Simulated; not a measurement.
C3H3N, SMILES `C#C[C]N` (charge 0, multiplicity 3).

Z-matrix (Å, degrees):
```
C
C 1 1.2625
C 2 1.2884 1 171.48
N 1 1.3346 2 161.70 3 134.97
H 4 1.0084 1 116.98 2 -177.51
H 4 1.0111 5 113.44 1 -141.04
H 3 1.0725 2 145.61 1 150.80
```
Charge 0, spin multiplicity 3.

### Question
Give the CASSCF energy (for a triplet in this active space, the same as the ROHF energy) and the corrected energy for the program with frozen-core fic-MRCISD+Q@CASSCF(2e,2o)/cc-pVTZ // PBE0-D3(BJ)/def2-TZVP.

### Answer

```
Property                       Result
-----------------------  ------------
CASSCF energy            -169.6763 Ha
corrected energy         -170.3419 Ha
weight of the reference         0.858
```
